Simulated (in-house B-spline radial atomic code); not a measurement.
Checks on a self-consistent run for the berkelium ion Bk⁺, [Rn] 5f9 5g1. Computed with a B-spline radial code for spherical atoms: Dirac-Hartree-Fock, average of configuration, Fermi nucleus of rms radius 5.81532 fm.

```tsv
orbital	q	ε (Eh)	<1/r>	<r²>	small-component weight
1s1/2	2	-4871.71348	135.015	0.000224826	0.1442
2s1/2	2	-936.28791	34.5682	0.00327961	0.034375
2p1/2	2	-903.62948	34.5199	0.00223575	0.034545
2p3/2	4	-719.82684	24.2246	0.00339169	0.028552
3s1/2	2	-243.92564	12.5067	0.0212325	0.011907
3p1/2	2	-229.03455	12.4084	0.0189949	0.011865
3p3/2	4	-185.69305	9.68812	0.0250183	0.010118
3d3/2	4	-162.54726	9.57093	0.0186971	0.0099725
3d5/2	6	-154.09164	9.05246	0.0202853	0.0095464
4s1/2	2	-66.09102	5.35339	0.097332	0.004386
4p1/2	2	-59.21929	5.24344	0.0965237	0.0042872
4p3/2	4	-47.48114	4.33858	0.121898	0.0036593
4d3/2	4	-36.60850	4.15644	0.119767	0.0034316
4d5/2	6	-34.47811	3.97463	0.127696	0.003274
5s1/2	2	-15.88863	2.38226	0.410486	0.0014378
5p1/2	2	-13.03333	2.27149	0.441417	0.0013414
5p3/2	4	-10.10655	1.93722	0.555743	0.0011168
4f5/2	6	-20.14172	3.71468	0.117979	0.0029095
4f7/2	8	-19.56907	3.64659	0.121721	0.0028443
5d3/2	4	-5.82406	1.71369	0.688951	0.00090697
5d5/2	6	-5.37468	1.64206	0.738735	0.00085197
6s1/2	2	-2.82246	0.986843	2.05789	0.00033995
6p1/2	2	-1.90267	0.885691	2.52012	0.00028043
6p3/2	4	-1.40581	0.736151	3.44171	0.00020178
5f5/2	3.8571	-0.82965	1.12815	1.7119	0.00043438
5f7/2	5.1429	-0.77343	1.09285	1.84441	0.00041085
5g7/2	0.44444	-0.08001	0.0800411	206.124	2.1323e-06
5g9/2	0.55556	-0.08001	0.0800468	206.106	2.1326e-06
```

Electron-electron repulsion V_ee = 11369.6201 hartree.

Task: What total energy follows from the eigenvalues?

Result: The eigenvalues count the repulsion twice, so E = Σqε - V_ee = -20813.397 - 11369.620 = -32183.017 hartree; the run printed -32183.017.

Task: Does the Dirac virial theorem hold?

Result: For a point nucleus E = -2c²Σq·w, with w the small-component weight. Here Σq·w = 0.85579 and c = 137.0360, so the ratio E/(-2c²Σq·w) is 1.001289; the finite nucleus accounts for the departure from 1.

Task: What diamagnetic shielding (Lamb formula) and susceptibility (Langevin formula) do the radii give?

Result: σ = (α²/3)Σq<1/r> = 867.273/(3·137.036²) = 15394 ppm, and χ = -0.79199×10⁻⁶·Σq<r²> = -206.3×10⁻⁶ cm³/mol with Σq<r²> = 260.45 bohr². Both are non-relativistic formulas without the paramagnetism of open shells; for so heavy an element the full relativistic shielding is larger by tens of per cent and can be twice as large.

The calculation behind this took 5.3 s on one thread (processor not recorded).
